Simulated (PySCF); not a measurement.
Species: 3-iodopropyne, C3H3I.
Atom-mapped SMILES: `[CH:1]#[C:2][CH2:3][I:4]` (hydrogens: H5 on C1; H6, H7 on C3)

A GFN2-xTB structure was refined with PBE0-D3(BJ)/def2-SVP geometry optimisation, gas phase, def2 core potentials past Kr in PySCF. Its GFN2-xTB values:

```
coordinate  GFN2-xTB
     C1≡C2   1.217 Å
     C1–H5   1.029 Å
     C2–C3   1.447 Å
     C3–I4   2.156 Å
     C3–H6   1.084 Å
  C1–C2–C3    179.2°
  C2–C1–H5    178.6°
  C2–C3–I4    110.5°
  C2–C3–H6    110.2°
  I4–C3–H6    107.1°
  H6–C3–H7    111.8°
```

Task: How do these coordinates change at the PBE0-D3(BJ)/def2-SVP level?

Result: 
```csv
coordinate,PBE0-D3(BJ)/def2-SVP (Å or °),change
C1–H5,1.074,+0.045
C3–I4,2.177,+0.021
C3–H6,1.098,+0.014
C2–C3,1.438,-0.009
C1≡C2,1.211,-0.006
C2–C3–I4,112.9,+2.4
H6–C3–H7,109.4,-2.4
I4–C3–H6,104.9,-2.2
C2–C3–H6,112.0,+1.8
C2–C1–H5,179.8,+1.2
C1–C2–C3,179.4,+0.2
```

The energy falls by 1.7 kcal/mol over 7 energy and gradient evaluations, the largest force component goes from 0.0515 to 4.4e-04 Eh/bohr, and the atoms move by 0.044 Å rms after alignment. The bond that changes most is C1–H5 (terminal alkyne carbon to alkyne hydrogen), which lengthens by 0.045 Å. Bonds longer at the end by more than 0.005 Å: 4 of 6; shorter: 2. Rotational constants go from 18435, 1771, 1633 to 19569, 1700, 1580 MHz.

The run used 83 basis functions and 56 SCF cycles in all.

No frequency check.

The PBE0-D3(BJ)/def2-SVP geometry optimisation behind this (7 atoms in its input) took 18 s of wall time on one thread of Arm Neoverse V2, with a peak memory of 0.36 GiB. The host was shared, so the time is rough.
